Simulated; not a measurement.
Problem. The table gives one normalised radial function P(r) = r R(r) of Lr2+ in [Rn] 5f14 7s1 (r in bohr). All-electron calculation, scalar-relativistic Kohn-Sham, r2SCAN, spin-polarised, spherical densities, finite nucleus; open shells are filled with parallel spins first (spin-orbit coupling, left out, can overturn this in heavy ions); meta-GGA in the generalised Kohn-Sham scheme; Fermi nuclear charge, rms radius 5.95 fm (estimated from 0.836 A^(1/3) + 0.57 fm). Program: a radial shooting solver on a logarithmic mesh with Libxc functionals.

r	P
0.001249	0.1128
0.001706	0.1298
0.00233	0.1452
0.003209	0.1559
0.004384	0.1562
0.005989	0.1398
0.008182	0.0989
0.01127	0.0260
0.01539	-0.0717
0.02103	-0.1729
0.02896	-0.2287
0.03957	-0.1705
0.05405	0.0250
0.07385	0.2589
0.1017	0.2892
0.1389	-0.0368
0.1898	-0.4126
0.2593	-0.2524
0.3571	0.4103
0.4878	0.5707
0.6665	-0.1939
0.9105	-0.9988
1.254	-1.0317
1.713	-0.5624
2.34	-0.1741
3.223	-0.0273
4.403	-0.0023
6.015	-0.0001
8.217	0.0000

Which n and l does it have? It may be an empty orbital.

Solution. n = 6, l = 0: the number of nodes gives n - l - 1 = 5, the rise at small r (about r^(l+1), flatter next to the nucleus through relativity) gives l, and the extent must fit the shell. The curve is that of 6s up; the table hardly tells the two spins apart. 6s up: eigenvalue -88.688 eV, 5 radial nodes at r = 0.0123, 0.0523, 0.135, 0.295, 0.627 bohr, <r> = 1.18 bohr, 90 % of the charge inside 1.67 bohr.

Timing: the calculation behind this took 0.35 s of wall time on one thread (processor not recorded).
